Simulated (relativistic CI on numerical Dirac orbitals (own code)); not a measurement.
# Sensitivity of the levels of Es19+ to α and to the nuclear radius

These numbers are calculated, not measured: Dirac-Coulomb-Breit CI, KLI orbitals optimised for each configuration, derivatives by finite differences, unscaled Slater integrals, QED left out (own radial code, finite nucleus).

CI space (outside the closed core [Xe] 4f14): 5d10 6s2, 5d10 6s 5f, 5d10 6s 6p, 5d10 6s 6d, 5d9 6s2 5f, 5d10 5f2, 5d9 5f3. Double excitations out of closed p, d and f shells are left out; levels of such configurations are missing from the list, as are those of other unlisted configurations, and high levels can miss mixing partners.

With x = (α/α₀)² − 1 an excitation energy changes as ω = ω₀ + qx; K = 2q/ω₀ is the relative enhancement. Terms are leading LS components, so labels can repeat. The field-shift factor is F = δν/δ⟨r²⟩ for the transition from the lowest level.

Lowest level 5d10 6s2 1S_0.

```
           Level  ω₀ (cm⁻¹)   q (cm⁻¹)  F (GHz/fm²)
5d10 6s 5f 3F°_2     153874     568000        -2280
5d10 6s 5f 3F°_3     158122     570800        -2280
5d10 6s 5f 3F°_4     176883     586600        -2270
5d10 6s 5f 1F°_3     187329     592300        -2300
5d10 6s 6p 3P°_0     223284      65390        -1910
5d10 6s 6p 3P°_1     243581      73340        -1910
   5d10 5f2 3H_4     320540  1.133e+06        -4540
   5d10 5f2 3F_2     332261  1.134e+06        -4540
   5d10 5f2 3H_5     341473  1.151e+06        -4540
   5d10 5f2 1G_4     348670  1.151e+06        -4540
   5d10 5f2 3F_3     348995  1.151e+06        -4540
   5d10 5f2 3H_6     357738  1.161e+06        -4530
   5d10 5f2 3P_0     365257  1.136e+06        -4540
   5d10 5f2 1D_2     367954   1.15e+06        -4530
   5d10 5f2 3F_4     372321   1.17e+06        -4530
   5d10 5f2 3P_1     376359   1.15e+06        -4530
   5d10 5f2 1I_6     380637  1.159e+06        -4530
   5d10 5f2 3P_2     393706  1.168e+06        -4530
   5d10 5f2 1S_0     435851  1.161e+06        -4520
5d10 6s 6p 3P°_2     478567     452100        -2230
5d10 6s 6p 1P°_1     519486     434500        -2150
 5d10 6s 6d 3D_1     888868     465100        -2200
 5d10 6s 6d 3D_2     896257     466000        -2190
```

At this charge transitions that keep the count of f electrons are usually good to a few per cent. Terms inside the open d or f shell come out 10 to 20 % too wide with unscaled integrals. Levels that differ in their count of f electrons can be misplaced by several ten thousand cm⁻¹, since the correlation energy of f electrons is missing or only estimated; rates across such gaps can be off by orders of magnitude.

Problem. Which transition from the lowest level has the largest |K|?

Solution. 5d10 6s 5f 3F°_2 at 153874 cm⁻¹, K = 7.38.
